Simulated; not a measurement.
Trial structure: Cd2S2, start arrangement: butterfly, atoms in the order Cd-S-Cd-S.

```xyz
4

Cd     0.0000     1.2734    -0.5476
S      1.9101     0.0000     0.5476
Cd     0.0000    -1.2734    -0.5476
S     -1.9101     0.0000     0.5476
```
Charge 0, spin multiplicity 1.

Task: What does the optimisation end at, by PBE0-D3(BJ)/def2-TZVP with def2 ECPs, restricted?

Result: After 7 energy evaluations the energy has fallen by 143.4 kJ/mol and the atoms rearrange to a network that is planar, 4 bonds (2 Cd with 2 neighbours, 2 S with 2 neighbours). Against the start: the same four Cd–S bonds; the ring flattens and the Cd1–Cd3 distance across it grows (2.55 → 2.78 Å). The end point (D2h): minimum.

Final geometry:
```xyz
4

Cd     0.0000     1.3881     0.0000
S      2.0037     0.0000     0.0000
Cd     0.0000    -1.3881     0.0000
S     -2.0037     0.0000     0.0000
```

Spin–orbit coupling is left out, which matters for heavy atoms. The multiplicity was held at 1; other spin states were not compared, and one may lie lower. Bonds are judged by distance (1.2 times the sum of covalent radii, 1.32 for bridging hydrogen, 1.5 where pieces are held stiffly; atoms across a flat four-ring of two O, N, S or halogen bridges, and doubly bridged s-block atoms, are not joined).
